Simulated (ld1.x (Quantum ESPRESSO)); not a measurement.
Configuration tests for americium (Am) (TM)

- Element: americium (Am)
- Generator: ld1.x (Quantum ESPRESSO) 7.5
- Type: norm-conserving Troullier–Martins (Kleinman–Bylander form)
- Functional: PBEsol
- Relativity: scalar-relativistic
- Frozen core: [Rn]
- Valence charge: 9
- Reference configuration: 5f7 6d0 7s2 7p0
- Partial waves: 7s (bound): rc 3.80 bohr; 7p (bound, empty): rc 4.10 bohr; 6d (bound, empty): rc 2.80 bohr; 5f (bound): rc 1.05 bohr
- Local potential: all-electron potential smoothed inside 1.25 bohr (lloc = -1)
- Core correction: Bessel-smoothed model core, default radius (core density twice the valence density)

Energies are relative to the spin-unpolarised reference configuration 5f7 6d0 7s2 7p0; without spin polarisation the order of configurations can differ from experiment.

Problem. Give the all-electron excitation energy and the error of the potential for: 5f7 6d0 7s1 7p0; 5f7 6d0 7s0 7p0; 5f6 6d0 7s0 7p0; 5f5 6d0 7s0 7p0; 5f7 6d0 7s1.5 7p0; 5f7 6d1 7s1 7p0; 5f8 6d0 7s0 7p0.

Solution.

```csv
valence configuration,charge,ΔE all-electron (eV),error AE − PS (meV)
5f7 6d0 7s1 7p0,+1,6.418,-16
5f7 6d0 7s0 7p0,+2,18.218,-109
5f6 6d0 7s0 7p0,+3,40.935,-884
5f5 6d0 7s0 7p0,+4,78.001,-3516
5f7 6d0 7s1.5 7p0,+0.5,2.567,-4.0
5f7 6d1 7s1 7p0,0,2.730,-7.2
5f8 6d0 7s0 7p0,+1,7.959,-361
```

Levels in the configuration 5f7 6d0 7s1.5 7p0:

```json
{"level": "5f", "all-electron (eV)": "-5.564", "pseudo (eV)": "-5.553"}
{"level": "7s", "all-electron (eV)": "-6.400", "pseudo (eV)": "-6.408"}
```

These tests converged, but a pseudo level misses the all-electron one widely, so the file describes the atom poorly there or has found another state: 5f5 6d0 7s0 7p0: 5f by 3.8 eV (a node warning on the way).

Note: ghost states, extra bound levels that the all-electron valence spectrum of the same l lacks: s at -356.8 eV, p at -214.1 eV, s at -73.8 eV, p at -14.7 eV. A true bound ghost makes a file unfit for plane-wave use.

Run time: the run behind this needed 3.1 s on one thread (processor not recorded).
